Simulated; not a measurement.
Reactions of CH₆SSeSi (`CS[SiH2][SeH]`).

Computed with an electronic-structure code on PBE0-D4/def2-TZVP structures; ΔE is electronic, products minus reactants. CBS: MP2 limit from def2 TZ/QZ plus the TZ coupled-cluster correction, frozen cores. This one scheme is used for every species. Functionals use def2-TZVPP. def2 core potentials past Kr. For Ge, Se, Sn, Te outer-core shells are correlated without core-valence functions, which leaves a few kJ/mol of doubt a bond. Scalar relativity is left out up to krypton. One conformer a species, not always the lowest. Close contacts that the SMILES don't draw, and that count in the energies: Se···Al 2.70 Å in `[AlH2][CH2][SiH2][SeH]`.

```csv
reaction,CCSD(T)/CBS(def2) (kJ/mol)
`CS[SiH2][SeH]` + `OBB(F)[SiH3]` → `CS[SiH2]BO` + `FB([SiH3])[SeH]`,-21
`CS[SiH2][SeH]` + `[AlH2][CH2][GeH3]` → `[AlH2][CH2][SiH2][SeH]` + `C[S][GeH3]`,-35
`CS[SiH2][SeH]` + `OC(O)(F)[SiH3]` → `OC(F)([SiH3])[SeH]` + `CS[SiH2]O`,-19
`CS[SiH2][SeH]` + `C=C(F)BS` → `SB[SiH2][SeH]` + `C=C(F)SC`,?
`CS[SiH2][SeH]` + H₂Te → `[SeH][SiH2][TeH]` + CH₃SH,?
`CS[SiH2][SeH]` + `CB(N)[TeH]` → `[SeH][SiH2][TeH]` + `CSB(C)N`,-12
`CS[SiH2][SeH]` + `C[O][SnH2][OH]` → `CS[SiH2]O` + `C[O][SnH2][SeH]`,-96
`CS[SiH2][SeH]` + `CC(C)(C)C(=O)O` → `O=C(O)[SiH2][SeH]` + `CSC(C)(C)C`,?
`CS[SiH2][SeH]` + `N=[C](O)[GeH3]` → `N=C(O)[SiH2][SeH]` + `C[S][GeH3]`,25
`CS[SiH2][SeH]` + `O=[CH][GeH3]` → `CS[SiH3]` + `O=[CH][GeH2][SeH]`,7
```

Problem. Fill in the missing values. (Best estimate.)

Solution. Computed: `CS[SiH2][SeH]` + `C=C(F)BS` → `SB[SiH2][SeH]` + `C=C(F)SC`: +124.6 kJ/mol; `CS[SiH2][SeH]` + H₂Te → `[SeH][SiH2][TeH]` + CH₃SH: -0.7 kJ/mol; `CS[SiH2][SeH]` + `CC(C)(C)C(=O)O` → `O=C(O)[SiH2][SeH]` + `CSC(C)(C)C`: +102.5 kJ/mol.

Largest T1 diagnostic: 0.015, for `OBB(F)[SiH3]`.

Wall-clock times of runs on species here (3 to 18 atoms): PBE0-D4/def2-TZVPP single point (28 runs), 0.25 to 13 s each on 2 to 4 threads, plus one NVIDIA H100 GPU for 2 of the runs; PBE0-D4/def2-TZVP vibrational analysis (14 runs), 1.5 s to 7.6 min each on 2 to 4 threads. They ran on various AMD EPYC, Arm Neoverse and Intel Xeon processors (where recorded). Some hosts and some GPUs were shared, and the program was a development build.
